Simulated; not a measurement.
Au(CO)(CN) (AuC2NO). The state is a singlet with charge 0. Geometry PBE-D4/def2-SVP, basis def2-TZVP.

| run | HOMO (eV) | LUMO (eV) |
| --- | --- | --- |
| A | -10.26 | -2.01 |
| B | -7.99 | -3.81 |
| C | -8.02 | -4.25 |
| D | -11.64 | -0.84 |
| E | -7.77 | -3.95 |
| F | -8.43 | -3.47 |

In the def2 sets Au takes a core potential; there is no spin–orbit coupling. LC-ωPBE has ω = 0.4 bohr⁻¹.

Task: The runs used CAM-B3LYP, LC-ωPBE, LDA (SPW92), PBE, r2SCAN, r2SCANh. Estimate which is which.

Result: A CAM-B3LYP (range-separated); B r2SCAN (0 % exact exchange); C LDA (SPW92) (0 % exact exchange); D LC-ωPBE (range-separated); E PBE (0 % exact exchange); F r2SCANh (10 % exact exchange). Exact exchange lowers occupied and raises empty levels; among semilocal functionals meta-GGAs tend to open the gap a little, and such runs are hard to tell apart. The gap grows from 3.77 eV (LDA (SPW92)) to 10.80 eV (LC-ωPBE).

Time and hardware: 6 timed runs behind this (inputs of 5 atoms) needed 0.6 to 2 s of wall time each (median 1.4 s), on 4 threads of AMD EPYC 7B13. The hosts were shared with other jobs. The program was a development build.
